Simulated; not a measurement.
Q: Pu3+, 91 electrons, occupied as [Rn] 5f5 (the NIST ground configuration). Method: non-relativistic Kohn-Sham, exchange-only r2SCAN, spin-unpolarised, spherical densities, point nucleus; meta-GGA in the generalised Kohn-Sham scheme; relativity is left out, which matters for an element this heavy; computed with a radial shooting solver on a logarithmic mesh with Libxc functionals. Some entries of the table are withheld. Estimate them.

| orbital | occ. | eigenvalue (hartree) | <r> (bohr) | <r^2> (bohr^2) |
|---|---|---|---|---|
| 1s | 2 | -3865.099 | 0.01609 | (1) |
| 2s | 2 | -675.1905 | 0.06726 | 0.005299 |
| 2p | 6 | -653.4902 | 0.05672 | 0.003890 |
| 3s | 2 | -172.3719 | 0.1671 | 0.03180 |
| 3p | 6 | -161.7381 | 0.1584 | 0.02900 |
| 3d | 10 | -141.8981 | 0.1372 | 0.02191 |
| 4s | 2 | -44.86991 | 0.3547 | (2) |
| 4p | 6 | -39.89093 | 0.3539 | 0.1418 |
| 4d | 10 | -30.61776 | 0.3497 | 0.1403 |
| 4f | 14 | -17.79300 | 0.3351 | 0.1307 |
| 5s | 2 | -10.53861 | 0.7305 | 0.5950 |
| 5p | 6 | -8.57524 | 0.7600 | 0.6469 |
| 5d | 10 | -5.13003 | 0.8402 | 0.8003 |
| 6s | 2 | -2.20462 | (3) | 2.952 |
| 6p | 6 | -1.64580 | 1.800 | 3.618 |
| 5f | 5 | -1.21612 | 1.184 | 1.679 |
| 6d | 0 | -0.81547 | 2.379 | 6.429 |
| 7s | 0 | -0.63907 | 3.746 | 15.60 |

A: 
(1) 1s <r^2> (bohr^2): 0.0003457
(2) 4s <r^2> (bohr^2): 0.1414
(3) 6s <r> (bohr): 1.629

The run behind this took 0.17 s on one thread (processor not recorded).
